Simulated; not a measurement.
Reactions of FH4NO2Si (`N[Si](O)(O)F`).

Gas-phase electronic energies from the program, PBE0-D4/def2-TZVP geometries. CCSD(T)/CBS is the MP2 limit (def2-TZVPP, def2-QZVPP) plus CCSD(T) − MP2 in def2-TZVPP, frozen cores. This one scheme is used for every species, atoms too. Functionals use def2-TZVPP. Open shells (•) are unrestricted, without spin–orbit coupling. Spin–orbit coupling would lower the free atoms: a little for F, O, Si. Elements past krypton have def2 core potentials. For Te outer-core shells are correlated without core-valence functions, so the limit isn't a true one: a few kJ/mol of doubt a bond, and 10 to 20 or more in all where bonds break to atoms. One conformer a species, not always the lowest.

```json
{"reaction": "`N[Si](O)(O)F` + `CN[Si](N)(F)F` → `CN([Si](N)(O)O)[Si](N)(F)F` + H–F", "B2PLYP (kJ/mol)": "108", "HF/CBS(def2) (kJ/mol)": "133", "CCSD/CBS(def2) (kJ/mol)": "99", "CCSD(T)/CBS(def2) (kJ/mol)": "93"}
{"reaction": "`N[Si](O)(O)F` → F• + 4 H• + N• + 2 O• + Si•", "B2PLYP (kJ/mol)": "3612", "HF/CBS(def2) (kJ/mol)": "2560", "CCSD/CBS(def2) (kJ/mol)": "3620", "CCSD(T)/CBS(def2) (kJ/mol)": "3677"}
{"reaction": "`N[Si](O)(O)F` + H₂ → `O[SiH](O)F` + NH₃", "B2PLYP (kJ/mol)": "48", "HF/CBS(def2) (kJ/mol)": "42", "CCSD/CBS(def2) (kJ/mol)": "50", "CCSD(T)/CBS(def2) (kJ/mol)": "52"}
{"reaction": "`N[Si](O)(O)F` + `N[SiH2]F` → `N[SiH](F)[Si](N)(O)O` + H–F", "B2PLYP (kJ/mol)": "190", "HF/CBS(def2) (kJ/mol)": "225", "CCSD/CBS(def2) (kJ/mol)": "186", "CCSD(T)/CBS(def2) (kJ/mol)": "180"}
{"reaction": "`N[Si](O)(O)F` + `C=N` → `C=N[Si](N)(O)F` + H₂O", "B2PLYP (kJ/mol)": "69", "HF/CBS(def2) (kJ/mol)": "77", "CCSD/CBS(def2) (kJ/mol)": "67", "CCSD(T)/CBS(def2) (kJ/mol)": "65"}
{"reaction": "`N[Si](O)(O)F` + HCl → `O[Si](O)(F)Cl` + NH₃", "B2PLYP (kJ/mol)": "-27", "HF/CBS(def2) (kJ/mol)": "-25", "CCSD/CBS(def2) (kJ/mol)": "-25", "CCSD(T)/CBS(def2) (kJ/mol)": "-27"}
{"reaction": "`N[Si](O)(O)F` → `N[Si]F` + `OO`", "B2PLYP (kJ/mol)": "700", "HF/CBS(def2) (kJ/mol)": "746", "CCSD/CBS(def2) (kJ/mol)": "723", "CCSD(T)/CBS(def2) (kJ/mol)": "716"}
{"reaction": "`N[Si](O)(O)F` + `N[SiH2]F` → `O[Si](O)(F)N[SiH2]F` + NH₃", "B2PLYP (kJ/mol)": "-3", "HF/CBS(def2) (kJ/mol)": "-2", "CCSD/CBS(def2) (kJ/mol)": "-6", "CCSD(T)/CBS(def2) (kJ/mol)": "-7"}
{"reaction": "`N[Si](O)(O)F` + HCl → `N[Si](O)(F)Cl` + H₂O", "B2PLYP (kJ/mol)": "17", "HF/CBS(def2) (kJ/mol)": "24", "CCSD/CBS(def2) (kJ/mol)": "14", "CCSD(T)/CBS(def2) (kJ/mol)": "12"}
{"reaction": "`N[Si](O)(O)F` + H₂Te → `N[Si](O)(O)[TeH]` + H–F", "B2PLYP (kJ/mol)": "109", "HF/CBS(def2) (kJ/mol)": "138", "CCSD/CBS(def2) (kJ/mol)": "102", "CCSD(T)/CBS(def2) (kJ/mol)": "96"}
```

Largest T1 diagnostic: 0.014, for `N[Si]F`.

Wall-clock times of runs on species here (2 to 19 atoms): PBE0-D4/def2-TZVPP single point (20 runs), 0.05 to 12 s each on 2 to 4 threads, plus one NVIDIA H100 GPU for 3 of the runs; CCSD(T)/def2-QZVPP single point (11 runs), 0.15 s to 3.8 min each on 2 threads, plus one NVIDIA H100 GPU for 2 of the runs; PBE0-D4/def2-TZVP vibrational analysis (14 runs), 0.15 s to 3.4 min each on 2 to 4 threads; MP2/def2-QZVPP single point (9 runs), 3.5 to 39 s each on 2 to 4 threads, plus one NVIDIA H100 GPU for 3 of the runs. They ran on various AMD EPYC, Arm Neoverse and Intel Xeon processors (where recorded). Some hosts and some GPUs were shared, and the program was a development build.
